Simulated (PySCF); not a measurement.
Intended: BCl3, singlet, geometry from GFN2-xTB, CASSCF(6,8)/6-31G* (PySCF).

The PySCF input:
```python
from pyscf import gto, scf, mcscf
import numpy

mol = gto.Mole()
mol.atom = '''
    B    -0.00012924    0.00017465   -0.01065182
    Cl    0.02666439    1.72290836    0.02897049
    Cl    1.47887022   -0.88426276   -0.03139692
    Cl   -1.50549659   -0.83869697    0.00555932
'''
mol.basis = '6-31g*'
mol.verbose = 4
mol.build()

mf = scf.RHF(mol)
mf.kernel()
mc = mcscf.CASSCF(mf, 69, 6)
mc.fix_spin_(ss=0.0)
mc.kernel()
occ = numpy.linalg.eigvalsh(mc.fcisolver.make_rdm1(mc.ci, mc.ncas, mc.nelecas))[::-1]
ss = mc.fcisolver.spin_square(mc.ci, mc.ncas, mc.nelecas)[0]
print('natural occupations', occ.round(4), ' <S^2>', round(ss, 4))
```

The log (banner, timings and long lists left out):

```

******** <class 'pyscf.scf.hf.RHF'> ********
method = RHF
initial guess = minao
damping factor = 0
level_shift factor = 0
DIIS = <class 'pyscf.scf.diis.CDIIS'>
diis_start_cycle = 1
diis_space = 8
diis_damp = 0
SCF conv_tol = 1e-09
SCF conv_tol_grad = None
SCF max_cycles = 50
direct_scf = True
direct_scf_tol = 1e-13
Set gradient conv threshold to 3.16228e-05
Initial guess from minao.
init E= -1403.96370322214
  HOMO = -0.404152301297515  LUMO = 0.0575751854823578  gap/eV = 12.56424
cycle= 1 E= -1403.16941552875  delta_E= 0.794  |g|= 0.487  |ddm|= 2.13
  HOMO = -0.467593304794252  LUMO = 0.0021349984608019  gap/eV = 12.78196
cycle= 2 E= -1403.22452000952  delta_E= -0.0551  |g|= 0.293  |ddm|= 0.897
  HOMO = -0.457220615149753  LUMO = 0.0789653549239415  gap/eV = 14.59036
cycle= 3 E= -1403.2476402558  delta_E= -0.0231  |g|= 0.0331  |ddm|= 0.36
  HOMO = -0.458340583795001  LUMO = 0.0807771536332882  gap/eV = 14.67014
cycle= 4 E= -1403.24829680941  delta_E= -0.000657  |g|= 0.00467  |ddm|= 0.097
  HOMO = -0.458492742918491  LUMO = 0.080238622305647  gap/eV = 14.65963
cycle= 5 E= -1403.24831398587  delta_E= -1.72e-05  |g|= 0.00103  |ddm|= 0.0212
  HOMO = -0.458635794732298  LUMO = 0.0803341287937474  gap/eV = 14.66612
cycle= 6 E= -1403.24831495002  delta_E= -9.64e-07  |g|= 0.000207  |ddm|= 0.00489
  HOMO = -0.458575846930679  LUMO = 0.0803889576753765  gap/eV = 14.66598
cycle= 7 E= -1403.24831498135  delta_E= -3.13e-08  |g|= 5.32e-05  |ddm|= 0.000644
  HOMO = -0.45858193686678  LUMO = 0.0803788823675764  gap/eV = 14.66587
cycle= 8 E= -1403.2483149835  delta_E= -2.15e-09  |g|= 1.03e-05  |ddm|= 0.000146
  HOMO = -0.458581083667766  LUMO = 0.0803800733176581  gap/eV = 14.66588
cycle= 9 E= -1403.24831498359  delta_E= -8.87e-11  |g|= 1.65e-06  |ddm|= 3.33e-05
  HOMO = -0.458580958333812  LUMO = 0.0803798614756324  gap/eV = 14.66587
Extra cycle  E= -1403.24831498358  delta_E= 1.82e-12  |g|= 6.33e-07  |ddm|= 4.15e-06
converged SCF energy = -1403.24831498358
Traceback (most recent call last):
  File "input.py", line 19, in <module>
  File "site-packages/pyscf/mcscf/mc1step.py", line 870, in kernel
  File "site-packages/pyscf/mcscf/casci.py", line 878, in check_sanity
AssertionError
```

Problem. What went wrong, and how is it mended?

Solution. The active space reaches past the basis. The run stops with an error: `AssertionError`. Mend: 8 orbitals.
```diff
 mf.kernel()
-mc = mcscf.CASSCF(mf, 69, 6)
+mc = mcscf.CASSCF(mf, 8, 6)
 mc.fix_spin_(ss=0.0)
```
The mended run converges to -1403.33918 Eh.
